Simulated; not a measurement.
H3BGeO, SMILES `[BH2][Ge][OH]` (lower singlet) (charge 0, multiplicity 1). This singlet lies 0.55 eV below the relaxed triplet at the level frozen-core CCSD(T)/cc-pVTZ // B3LYP-D3(BJ)/def2-TZVP.

Cartesian coordinates (Å):
```xyz
6

B     -1.0511     0.0817     0.0813
Ge     0.6631    -0.2868     1.2864
O      1.9357    -0.1760    -0.0035
H     -1.6813    -0.8104    -0.4076
H     -1.4984     1.1827    -0.0585
H      1.6320     0.0089    -0.8981
```
Charge 0, spin multiplicity 1.

Q: Give the natural occupations of the active orbitals, the CASSCF energy and the corrected energy for the program with frozen-core fic-MRCISD+Q@CASSCF(6e,6o)/cc-pVTZ // B3LYP-D3(BJ)/def2-TZVP.

A: 
- natural occupations: 1.98, 1.97, 1.97, 0.03, 0.03, 0.02
- CASSCF energy: -2176.7971 Ha
- corrected energy: -2177.2472 Ha
- weight of the reference: 0.891
